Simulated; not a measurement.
Start from `[SiH3][AlH][SiH]1CO1` and change one atom or group to get `SS[SiH]1CO1`.

PBE0-D4/def2-TZVP geometries, multiplicity 1. Each molecule was computed in one conformer, which needn't be the lowest.

| property | `[SiH3][AlH][SiH]1CO1` |
| --- | --- |
| size of the dipole moment (ωB97M-V/def2-TZVPP) / D | 2.05 |
| HOMO–LUMO gap (ωB97M-V/def2-TZVPP) / eV | 8.16 |
| HOMO energy (B3LYP/def2-TZVPP) / eV | -6.95 |
| size of the dipole moment (PBE/def2-TZVPP) / D | 1.55 |
| zero-point energy (PBE0-D4/def2-TZVP) / kJ/mol | 185.5 |
| LUMO energy (ωB97M-V/def2-TZVPP) / eV | -1.01 |

Question: What does the change do to each property? (Best estimate.)

Answer: the program gave:
```json
{"property": "size of the dipole moment (ωB97M-V/def2-TZVPP) / D", "`SS[SiH]1CO1`": "0.78", "shift": "-1.27"}
{"property": "HOMO–LUMO gap (ωB97M-V/def2-TZVPP) / eV", "`SS[SiH]1CO1`": "10.08", "shift": "1.92"}
{"property": "HOMO energy (B3LYP/def2-TZVPP) / eV", "`SS[SiH]1CO1`": "-7.12", "shift": "-0.17"}
{"property": "size of the dipole moment (PBE/def2-TZVPP) / D", "`SS[SiH]1CO1`": "0.58", "shift": "-0.97"}
{"property": "zero-point energy (PBE0-D4/def2-TZVP) / kJ/mol", "`SS[SiH]1CO1`": "134.4", "shift": "-51.1"}
{"property": "LUMO energy (ωB97M-V/def2-TZVPP) / eV", "`SS[SiH]1CO1`": "0.58", "shift": "1.59"}
```

With PBE0 the HOMO falls by 0.19 eV and the LUMO rises by 1.16 eV, so the gap widens by about 1.35 eV. PBE moves the HOMO by -0.08 eV and ωB97M-V by -0.33 eV. The zero-point energy changes by -51.1 kJ/mol with -9 modes. Dipoles are sizes alone; their direction can turn.

Positive LUMOs are unbound, so they and the gaps depend on the basis.

B3LYP here is the variant with VWN-RPA as its local correlation; programs differ in this.

Wall times of runs on species here (9 to 12 atoms): PBE0-D4/def2-TZVPP single point (2 runs), 4.3 s each; B97M-V/def2-TZVPP single point (2 runs), 12 s each; wB97M-V/def2-TZVPP single point (2 runs), 15 s each; PBE0-D4/def2-TZVP relaxation (2 runs), 49 to 80 s each; PBE0-D4/def2-TZVP vibrational analysis (2 runs), 2.8 to 3.2 min each. They ran on 4 threads of Arm Neoverse V2 (where recorded). Some hosts were shared with other jobs. The program was a development build.
